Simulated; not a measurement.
All-electron atom: the tellurium ion Te+ in [Kr] 4d9.75 5s2 5p3 6p0.25 (fractional occupations, a model configuration). All-electron calculation, scalar-relativistic Kohn-Sham, LDA (Slater exchange, Perdew-Wang correlation), spin-polarised, spherical densities, point nucleus; open shells are filled with parallel spins first (spin-orbit coupling, left out, can overturn this in heavy ions). Program: a radial shooting solver on a logarithmic mesh with Libxc functionals.

Normalised radial functions P(r) = r R(r), r in bohr:

```
   r/bohr * 4d down, o 5s down (the largest magnitude, 1.11, reaches the edge; | marks zero, & curves that meet)
 0.004755                             * o
 0.006548                             * o
 0.009018                             *  o
  0.01242                             *  o
   0.0171                             *  o
  0.02336                             * o
  0.03217                             o*
  0.04431                           o | *
  0.06102                         o   |   *
  0.08403                        o    |      *
   0.1157                           o |          *
   0.1581                             | o           *
   0.2177                             |      o      *
   0.2998                             |    o  *
   0.4129                       *  o  |
   0.5686         *         o         |
    0.783  *                    o     |
    1.078      *                      |       o
    1.473               *             |                 o
    2.029                       *     |                  o
    2.794                            *|           o
    3.848                             *   o
    5.299                             *o
    7.297                             &
    9.968                             &
    13.73                             &
    18.91                             &
```

4d down: eigenvalue -53.265 eV, 1 radial node at r = 0.364 bohr, <r> = 0.963 bohr, 90 % of the charge inside 1.47 bohr. 5s down: eigenvalue -24.206 eV, 4 radial nodes at r = 0.0346, 0.137, 0.368, 0.910 bohr, <r> = 1.99 bohr, 90 % of the charge inside 2.90 bohr.

Cost: the calculation behind this took 0.25 s on one thread (processor not recorded).
